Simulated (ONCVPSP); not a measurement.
**Plane-wave convergence, ONCV potential for Li**

```
Element                 : Li (Z = 3)
Generator               : ONCVPSP 4.0.1
Type                    : optimised norm-conserving Vanderbilt (ONCV)
Functional              : PBE
Relativity              : scalar-relativistic
Frozen core             : [He]
Valence charge          : 1
Reference configuration : 2s1
Partial waves           : 2s: rc 2.35 bohr, ncon 4, nbas 7, qcut 3 1/bohr, local; p scattering state at 0.34 Ha: rc 3.10 bohr, ncon 3, nbas 6, qcut 2.8 1/bohr, 2 projectors, debl 1.5 Ha; d scattering state at 0.38 Ha: rc 2.35 bohr, ncon 4, nbas 8, qcut 4.3 1/bohr, 2 projectors, debl 0.7 Ha
Local potential         : the s channel
Core correction         : none
```

In the p channel the program set the typed energies aside and used 0.050, 1.550 Ha.

For each optimised wave give the share of its norm inside rc, the residual kinetic energy above qcut (Ha) and the cutoffs (Ha) for errors of 10, 1, 0.1 and 0.01 mHa per electron.

```csv
wave,norm inside rc,residual KE,10 mHa,1 mHa,0.1 mHa,0.01 mHa
2s,0.167,1.5e-05,0.4,2.3,3.5,5.1
p projector 1,0.127,2.0e-05,0.8,2.0,3.2,5.5
p projector 2,0.242,9.3e-03,4.0,10.1,17.4,31.9
d projector 1,0.115,3.2e-06,1.4,2.0,5.4,7.8
d projector 2,0.243,1.9e-05,2.6,5.2,7.8,9.9
```

The occupied waves need 2.3 Ha and 3.5 Ha for 1 and 0.1 mHa. The cutoffs count occupied waves only; projector 2 of the p channel, the hardest unoccupied one, needs 10 Ha at the loose tolerance. 1 of 2 tests not solved or not reliable.

Time and hardware: the ONCVPSP run behind this took 2.2 s of wall time on one thread (processor not recorded).
